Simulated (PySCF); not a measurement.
## No⁷⁵⁺: ionisation energy

No⁷⁵⁺ [Ar] 3d9 (2D) → No⁷⁶⁺ [Ar] 3d8 (3F), as a difference of total energies. Computed with PySCF 2.14 in an even-tempered Gaussian basis (16 s from 25 bohr⁻², ratio 2.5; 10 p from 33 bohr⁻², ratio 2.5; 7 d from 33 bohr⁻², ratio 2.5; 4 f from 130 bohr⁻², ratio 2.7; 3 g from 200 bohr⁻², ratio 2.7), with the non-relativistic Hamiltonian (point nucleus). Correlated levels: outer shells: [Ne] frozen; virtual orbitals above 40 to 60 times the deepest correlated orbital energy dropped. The calculations carry no spin-orbit coupling.

| method | ionisation energy (eV) |
| --- | --- |
| UHF | 9888.1 |
| LDA | 9886.3 |
| PBE | 9884.9 |
| PBE0 | 9886.3 |
| r2SCAN | 9884.6 |
| MN15 | 9891.4 |
| M06 | 9889.0 |
| MP2 (outer shells) | 9889.8 |
| SCS-MP2 (outer shells) | 9889.6 |

Spin-orbit coupling is strong in these open shells (close to jj coupling). The scalar numbers leave it out and a first-order estimate fails, so it can dominate the gap to the real levels.

All relativistic terms are absent from these numbers, so their closeness to the reference says little about the methods.

For comparison: 9860 ± 100 eV (theoretical estimate listed by NIST; NIST Atomic Spectra Database, ionization energies).
